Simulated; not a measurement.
Reaction (substitution at a C–S bond): `C[S][Cd][N](C)C` + `SBS` → `CSBS` + `C[N](C)[Cd][SH]`

Gas-phase electronic energies from the program, PBE0-D4/def2-TZVP geometries. CCSD(T)/CBS is the MP2 limit (def2-TZVPP, def2-QZVPP) plus CCSD(T) − MP2 in def2-TZVPP, frozen cores. Functionals use def2-TZVPP. Elements past krypton have def2 core potentials. For Cd outer-core shells are correlated without core-valence functions, which leaves a few kJ/mol of doubt a bond. One conformer a species, not always the lowest.

```csv
level,ΔE (kJ/mol)
B2PLYP,-18.6
PBE,-17.9
HF/def2-QZVPP,-21.4
MP2/def2-QZVPP,-19.1
```

(1) What does CCSD(T)/CBS give? (An estimate is asked.)

Largest T1 diagnostic among the species: 0.014.

Results:

(1) The calculation gave: -19.4 kJ/mol. The listed levels differ from it by 0.8, 1.5, -2.0, 0.3 kJ/mol.

CCSD(T)/CBS has its own doubt, a few kJ/mol and more with outer-core shells, so smaller differences from it don't rank the levels.

Wall-clock times of runs on species here: PBE0-D4/def2-TZVP vibrational analysis (3 runs), 46 s to 3.9 min each. They ran on 2 threads of Intel Xeon Platinum 8259CL (where recorded), plus one NVIDIA H100 GPU for one of the runs. Some shared hosts and GPUs; development build.
